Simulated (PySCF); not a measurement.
Ga(F)2(Cl)(OH2) (ClF₂GaH₂O), SMILES O.[F][Ga]([F])[Cl] (of its parts, which are bonded in the computed structure), neutral, multiplicity 1.

Geometry optimised at r2SCAN-D4/def2-SVP. The structure was generated by enumeration; whether it is a known compound was not checked.

Calculation: PBE/def2-TZVP (PySCF).

Symmetry labels are those of the subgroup Cs that the program uses (full group Cs).

Task: List the valence orbital energies around the gap with their symmetry. (An estimate is asked for; the answer gives what the named calculation found.)

Result: 
| orbital | symmetry | energy (eV) |
|---|---|---|
| HOMO−7 | A" | -10.09 |
| HOMO−6 | A' | -9.75 |
| HOMO−5 | A' | -8.95 |
| HOMO−4 | A" | -8.93 |
| HOMO−3 | A" | -8.77 |
| HOMO−2 | A' | -8.70 |
| HOMO−1 | A' | -7.86 |
| HOMO | A" | -7.76 |
| LUMO | A' | -2.05 |
| LUMO+1 | A' | -0.89 |
| LUMO+2 | A" | 0.62 |
| LUMO+3 | A' | 0.69 |
